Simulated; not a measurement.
Geometry optimisation, UKS PBE0/def2-SVP.

Input file:

```yaml
crystal:
  periodic: [false, false, false]
  atoms:
    - { symbol: Ge, position_ang: [0.0, 0.0, 0.0] }
    - { symbol: F, position_ang: [0.0, 0.0, 1.93] }
    - { symbol: O, position_ang: [1.6691, 0.0, -0.5894] }
    - { symbol: H, position_ang: [1.9855, -0.9521, -0.7061] }
    - { symbol: O, position_ang: [-0.8337, 1.4443, -0.5894] }
    - { symbol: H, position_ang: [-1.7915, 1.2136, -0.8118] }
    - { symbol: O, position_ang: [-0.8337, -1.4443, -0.5894] }
    - { symbol: H, position_ang: [-1.2883, -1.91, 0.183] }
    - { symbol: H, position_ang: [0.0, 0.0, 3.15] }
magnetization:
  spin_polarized: true
  initial_magnetization: 1
basis:
  gaussian: { orbitals: def2-SVP }
hamiltonian:
  xc: pbe0
relax:
  f_tol: 0.15
  max_steps: 25
  restrain:
    - { distance: [1, 8], at: 0.92, k: 30.0 }
    - { distance: [0, 1], at: 2.88, k: 30.0 }
output:
  orbitals: {}
```

Launched with:

```bash
$ dft run input.yaml --threads 4 --pin off --max-ram 5120MiB --backend cpu --events-out ev --progress --plain --runs-dir out
```

Where does it end, and by what steps?

The run ended unconverged. The restraints hold the end off the free minimum. After 24 steps the energy has fallen by 1.620 eV (the restraints' own energy left out); F2 moved furthest, 1.22 Å. Parted: Ge1–F2 (1.93 → 2.88 Å). Joined: F2–H9 (1.22 → 0.93 Å).

```csv
step,energy less start (eV),largest force component (eV/Å),accepted
0,0.0000,1.906,yes
1,-0.3141,3.810,yes
2,-0.3035,7.793,yes
3,-0.8158,2.896,yes
4,-1.2902,1.030,yes
5,-1.3623,1.902,yes
6,-1.4109,0.331,yes
7,-1.4237,0.282,yes
8,-1.3487,1.685,no
9,-1.4311,0.274,yes
10,-1.4314,0.987,no
11,-1.4377,0.378,yes
12,-1.4448,0.377,yes
13,-1.4562,0.406,yes
14,-1.4724,0.483,yes
15,-1.4941,0.673,yes
16,-1.5095,0.326,yes
17,-1.5484,0.290,yes
18,-1.5790,0.364,yes
19,-1.5702,0.941,no
20,-1.5899,0.278,yes
21,-1.6033,0.230,yes
22,-1.6111,0.352,yes
23,-1.6137,0.199,yes
24,-1.6197,0.278,yes
```

```xyz
9
Properties=species:S:1:pos:R:3
Ge -0.095 0.310 -0.071
F 0.162 -1.099 2.431
O 1.515 -0.026 -0.746
H 1.994 -0.680 -0.223
O -0.765 1.399 -1.287
H -1.726 1.344 -1.297
O -1.174 -1.113 -0.074
H -1.042 -1.601 0.750
H 0.038 -0.183 2.494
```

The run took 54 s on 4 threads of Arm Neoverse V2, with other jobs on the host, peak memory 0.36 GiB.
